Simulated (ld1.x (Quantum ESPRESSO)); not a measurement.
## Pseudopotential generation for berkelium (Bk): RRKJ, PBE, non-relativistic.

ld1.x (Quantum ESPRESSO) 7.5 input, shortened:

```
&input
   title='Bk', zed=97., rel=0, dft='PBE', iswitch=3,
   config='[Rn] 5f8.5 6d0.5 7s2 7p0'
 /
 &inputp
   pseudotype=2, tm=.false., lloc=0,
   nlcc=.true., new_core_ps=.true.
 /
4
6P  2  1   6.00   0.00  2.75  2.75  0.0
6D  3  2   0.50   0.00  2.60  2.60  0.0
5F  4  3   8.50   0.00  1.55  1.55  0.0
7S  1  0   2.00   0.00  3.95  3.95  0.0
 &test
   configts(1)='5f8.5 6p6 6d0.5 7s2 7p0'
 /
```

- Cutoffs needed: 90 Ry and 140 Ry (the cutoffs (Ry, on a coarse ladder) from which the occupation-weighted sum of valence levels, in a spherical-Bessel basis at the reference potential, stays within 10 and 1 mRy of its value at 400 Ry)
- Ghost test: no extra level below or beside the all-electron valence levels (p, d, f, s tested) (spherical-Bessel basis up to 400 Ry, 20 bohr box)
- Configuration tests: 1 of 7 tests not solved or not reliable

Run time: the calculation behind this took 24 s of wall time on one thread (processor not recorded).
